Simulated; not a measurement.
Cost and result up the ladder for the cluster GeC₅ (6 atoms). The state is a singlet with charge 0. Geometry: PBE-D4/def2-SVP.

```xyz
6

Ge    0.0555    1.1436    1.6924
C     1.1804    0.4177    0.2160
C     1.2332   -0.3007   -0.8772
C    -1.2801   -0.6636   -0.5498
C    -1.1562    0.0805    0.5204
C    -0.0328   -0.6775   -1.0017
```

The program on 4 threads of Arm Neoverse V1 on a shared host. Times are rough, and most runs start from the orbitals of an earlier one. No level here is sound enough to serve as a yardstick. Binding counts from free atoms at the same level (Ge triplet, C triplet; other spins of the atoms weren't run), without zero-point energy or a counterpoise term.

Correlated methods freeze 14 core orbitals; core or outer-core shells of Ge are correlated, in sets that lack core-valence functions. Another isomer (singlet) lies 0.63 eV lower at PBE0-D4/def2-TZVP; other spin states weren't run for this one.

Run but left out: B2PLYP/def2-TZVP (restricted singlet, unstable in another Hartree–Fock run and untested here).

Correlated methods converge slowly with the basis.

```
                         level  functions  wall time  binding energy per atom (eV)                                    remarks
             BLYP-D4/def2-TZVP        203        2 s                          5.02              restricted SCF unstable in HF
PBE-D4/def2-TZVP (with forces)        203      2.4 s                          5.30              restricted SCF unstable in HF
             PBE0-D4/def2-TZVP        203      3.7 s                          4.99              restricted SCF unstable in HF
           r2SCAN-D4/def2-TZVP        203      4.2 s                          4.96              restricted SCF unstable in HF
            CCSD(T)/def2-TZVPP        203    1.7 min                          4.70  large T1 (0.032), restricted SCF unstable
```
